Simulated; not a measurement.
A set of 12 reactions (hydrogenolysis), with CCSD(T)/CBS values in kJ/mol:

| reaction | ΔE |
| --- | --- |
| `C[SiH2][SnH2][CH3]` + H₂ → `[CH3][SnH3]` + `C[SiH3]` | 9.5 |
| `C=C[SiH](O)I` + H₂ → `O[SiH2]I` + `C=C` | -7.3 |
| `[SiH3][C@H]1B[Si@@H]1Br` + H₂ → `[SiH3]C1B[SiH2]1` + HBr | 78.1 |
| `C=C[Si](N)(O)Cl` + H₂ → `N[SiH](O)Cl` + `C=C` | -12.9 |
| `C=C[SiH](O)I` + H₂ → `C=C[SiH2]O` + HI | 83.8 |
| `C=C(Cl)CC` + H₂ → `C=CCC` + HCl | -65.1 |
| `NC(S)C=O` + H₂ → `O=CCS` + NH₃ | -86.8 |
| `C[CH2][AlH][I]` + H₂ → `[AlH2][I]` + `CC` | -24.5 |
| `Cl[C@H]1O[C@@H]1Cl` + H₂ → `ClC1CO1` + HCl | -76.2 |
| `CO[SiH](F)[Se]C` + H₂ → `CO[SiH2][Se]C` + H–F | 126.9 |
| `N[CH2][ZnH]` + H₂ → `[CH3][ZnH]` + NH₃ | -127.1 |
| `FC1(Br)BO1` + H₂ → `BrC1BO1` + H–F | -97.4 |

Gas-phase electronic energies from the program, PBE0-D4/def2-TZVP geometries. CCSD(T)/CBS is the MP2 limit (def2-TZVPP, def2-QZVPP) plus CCSD(T) − MP2 in def2-TZVPP, frozen cores. This one scheme is used for every species. Functionals use def2-TZVPP. Elements past krypton have def2 core potentials. For Br, I, Se, Sn outer-core shells are correlated without core-valence functions, which leaves a few kJ/mol of doubt a bond. Scalar relativity is left out up to krypton. One conformer a species, not always the lowest.

(1) Give the mean, mean absolute and largest difference (level minus CCSD(T)/CBS, kJ/mol) for: PBE-D4, ωB97X-V, ωB97M-V, B2PLYP, PBE0, HF/def2-TZVPP, MP2/def2-TZVPP, SCS-MP2/def2-TZVPP, CCSD/def2-TZVPP, CCSD(T)/def2-TZVPP, HF/def2-QZVPP, MP2/def2-QZVPP, MP2/CBS(def2), CCSD/CBS(def2). (Estimate.)

The largest T1 diagnostic in the set is 0.014, for `O=CCS` (customary mark 0.02).

CCSD(T)/CBS is a level of theory with its own doubt, and the functionals carry their triple-zeta basis error, so these figures describe this set and don't rank the functionals.

Answers

(1) Computed: 
```
             level   mean  mean absolute  largest
            PBE-D4    5.6            6.5     19.6
           ωB97X-V   -0.6            5.3     16.3
           ωB97M-V    0.4            3.6     14.2
            B2PLYP   -4.3            6.0    -12.5
              PBE0   -4.3            5.7      8.8
     HF/def2-TZVPP  -20.7           21.2    -38.4
    MP2/def2-TZVPP    3.2            3.7      5.9
SCS-MP2/def2-TZVPP   -1.8            2.8    -10.5
   CCSD/def2-TZVPP   -7.6            7.6    -15.9
CCSD(T)/def2-TZVPP   -2.7            3.6    -10.5
     HF/def2-QZVPP  -20.8           21.6    -38.6
    MP2/def2-QZVPP    4.8            5.4     11.4
     MP2/CBS(def2)    6.0            6.8     15.9
    CCSD/CBS(def2)   -4.8            4.8     -7.1
```

Wall-clock times of runs on species here (2 to 14 atoms): PBE-D4/def2-TZVPP single point (32 runs), 0.1 to 12 s each on 2 to 4 threads, plus one NVIDIA H100 GPU for 4 of the runs; B97M-V/def2-TZVPP single point (26 runs), 0.15 to 24 s each on 2 to 4 threads; CCSD(T)/def2-TZVPP single point (30 runs), 0.1 s to 11 min each on 2 to 4 threads, plus one NVIDIA H100 GPU for 4 of the runs; PBE0-D4/def2-TZVP vibrational analysis (26 runs), 0.15 s to 4 min each on 2 to 4 threads. They ran on various AMD EPYC, Arm Neoverse and Intel Xeon processors (where recorded). Some hosts and some GPUs were shared, so the times are rough. The program was a development build.
